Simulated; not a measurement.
Results at the PBE0-D4/def2-TZVP geometry: HOMO energy (PBE0/def2-TZVPP) -5.90 eV; LUMO energy (B3LYP/def2-TZVPP) -2.90 eV; HOMO energy (PBE/def2-TZVPP) -4.79 eV.

Problem. Which molecule gave them?
A. `[BH2][Al]1[NH]C[N]1C`
B. `N/C(O)=N\C=O`
C. `[BH2][GaH][CH3]`
D. `NP(O)S`

Solution. A. The others give `[BH2][GaH][CH3]`: -7.28, -2.32, -6.14; `NP(O)S`: -6.65, -0.25, -5.48; `N/C(O)=N\C=O`: -7.53, -1.02, -5.90.

B3LYP here is the variant with VWN-RPA as its local correlation; programs differ in this.

Wall-clock times of runs on species here: PBE0-D4/def2-TZVP vibrational analysis (4 runs), 1.7 to 3.9 min each. They ran on 2 to 4 threads of various AMD EPYC and Arm Neoverse processors (where recorded). Some shared hosts; development build.
